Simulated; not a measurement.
Reactions of `O[CH2][AlH][Cl]`.

Isolated molecules relaxed with PBE0-D4/def2-TZVP; ΔE leaves out vibrations. CCSD(T)/CBS is the MP2 limit (def2-TZVPP, def2-QZVPP) plus CCSD(T) − MP2 in def2-TZVPP, frozen cores. This one scheme is used for every species. Functionals use def2-TZVPP. B3LYP here is the variant with VWN-RPA as its local correlation; programs differ in this. Scalar relativity is left out up to krypton. One conformer a species, not always the lowest.

```tsv
reaction	B3LYP-D4 (eV)	r2SCAN-D4 (eV)	MP2/CBS(def2) (eV)
`O[CH2][AlH][Cl]` + ethylmethylamine → `C[NH][AlH][Cl]` + `CCCO`	-1.52	-1.54	-1.62
`O[CH2][AlH][Cl]` + `NBF` → `OCNBF` + `[AlH2][Cl]`	0.29	0.31	0.31
`O[CH2][AlH][Cl]` + `[SiH3]O[CH2][ZnH]` → `[SiH3]O[CH2][AlH][Cl]` + `O[CH2][ZnH]`	0.02	-0.06	0.00
`O[CH2][AlH][Cl]` + `C[SiH2]N[SiH2]O` → `O[SiH2][AlH][Cl]` + `C[SiH2]NCO`	1.06	1.05	1.21
```

**Question.** Give the CCSD(T)/CBS values in the same order. (An estimate is asked.)

**Answer.** Computed: -1.58, 0.29, -0.01, 1.10 eV.

Largest T1 diagnostic: 0.014, for `O[CH2][ZnH]`.

Wall-clock times of runs on species here: PBE0-D4/def2-TZVP vibrational analysis (9 runs), 2.9 s to 4.2 min each. They ran on 2 to 4 threads of Arm Neoverse V1 or Intel Xeon at 2.6 GHz (where recorded). Some shared hosts; development build.
